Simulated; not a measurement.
Values are calculated unless marked as measured or tabulated.
All-electron atom: Fm4+ in [Rn] 5f10.

Level of theory: Dirac Kohn-Sham, PBE, spin-unpolarised, spherical densities, finite nucleus; open shells fill j = l - 1/2 first; Fermi nuclear charge, rms radius 5.89 fm (estimated from 0.836 A^(1/3) + 0.57 fm) (a radial shooting solver on a logarithmic mesh with Libxc functionals).

Energy parts (hartree):
part                       energy
total                 -34878.0278
kinetic                44889.0065
electron-nucleus      -91896.1020
Hartree                12688.2733
exchange-correlation    -559.2057

Orbitals (lengths in bohr, moments of r in powers of bohr; r(max) is where P^2 peaks; r(90%) holds 90 % of the orbital's charge):
| orbital | occ. | eigenvalue (hartree) | r(max) | r(90%) |
|---|---|---|---|---|
| 1s1/2 | 2 | -5225.193 | 0.006922 | 0.0225 |
| 2s1/2 | 2 | -1009.650 | 0.04254 | 0.0789 |
| 2p1/2 | 2 | -978.0433 | 0.02952 | 0.0677 |
| 2p3/2 | 4 | -763.2055 | 0.03955 | 0.0828 |
| 3s1/2 | 2 | -262.7446 | 0.1207 | 0.192 |
| 3p1/2 | 2 | -247.9327 | 0.1110 | 0.184 |
| 3p3/2 | 4 | -197.3615 | 0.1307 | 0.212 |
| 3d3/2 | 4 | -174.0064 | 0.09984 | 0.188 |
| 3d5/2 | 6 | -164.2891 | 0.1049 | 0.196 |
| 4s1/2 | 2 | -71.32494 | 0.2676 | 0.400 |
| 4p1/2 | 2 | -64.40318 | 0.2626 | 0.400 |
| 4p3/2 | 4 | -50.67406 | 0.2998 | 0.454 |
| 4d3/2 | 4 | -39.73335 | 0.2864 | 0.456 |
| 4d5/2 | 6 | -37.29554 | 0.2967 | 0.471 |
| 4f5/2 | 6 | -22.88059 | 0.2476 | 0.464 |
| 4f7/2 | 8 | -22.20343 | 0.2520 | 0.471 |
| 5s1/2 | 2 | -17.71648 | 0.5443 | 0.800 |
| 5p1/2 | 2 | -14.84901 | 0.5550 | 0.829 |
| 5p3/2 | 4 | -11.28816 | 0.6289 | 0.944 |
| 5d3/2 | 4 | -7.07956 | 0.6651 | 1.05 |
| 5d5/2 | 6 | -6.54983 | 0.6881 | 1.09 |
| 5f5/2 | 6 | -1.91705 | 0.8074 | 1.59 |
| 5f7/2 | 4 | -1.83634 | 0.8235 | 1.63 |
| 6s1/2 | 2 | -3.83700 | 1.132 | 1.74 |
| 6p1/2 | 2 | -2.94858 | 1.218 | 1.92 |
| 6p3/2 | 4 | -2.33370 | 1.413 | 2.24 |

The highest occupied level is 5f7/2 at -49.969 eV. Summed over all electrons, <r^2> = 44.50 bohr^2, which gives a Langevin (diamagnetic) susceptibility term of -35.2 x 10^-6 cm^3/mol.

Cost: the calculation behind this took 0.21 s of wall time on one thread (processor not recorded).
